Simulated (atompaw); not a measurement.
**Pseudopotential generation for rhenium: PAW (atompaw), LDA (PW92), scalar-relativistic.**

atompaw 4.2.0.5 input, output lines left out:

```
Re 75
LDA-PW scalarrelativistic loggrid 2001 logderivrange -4 5 226
6 6 5 4 0 0
6 0 0
6 1 0
5 2 4
0 0 0
c
c
c
c
c
v
c
c
c
c
v
c
c
v
c
2
3.00 2.30 2.70 1.60
y
1.35
n
y
-0.45
n
y
-2.1
n
bloechl besselshape
bessel
```

Results:

```json
{"Cutoffs needed": "21 Ry and 30 Ry (the cutoffs (Ry, on a coarse ladder) from which the occupation-weighted sum of valence levels, in a spherical-Bessel basis at the reference potential, stays within 10 and 1 mRy of its value at 400 Ry)", "Ghost test": "ghost state, extra bound levels that the all-electron valence spectrum of the same l lacks: p at -19.4 eV; a true bound ghost makes a file unfit for plane-wave use (spherical-Bessel basis up to 400 Ry, 20 bohr box)", "Lowest eigenvalue of the overlap operator": "0.02 (p channel)", "Overlap eigenvalues printed by atompaw (projector basis)": "0.00984, 0.0667, 0.232, 0.946, 2.52, 3.42", "Share of each valence orbital outside the PAW sphere": "6s 24 %, 6p 48 %, 5d 4 %"}
```

Generation and tests took about 20 s on one core of a shared server CPU.
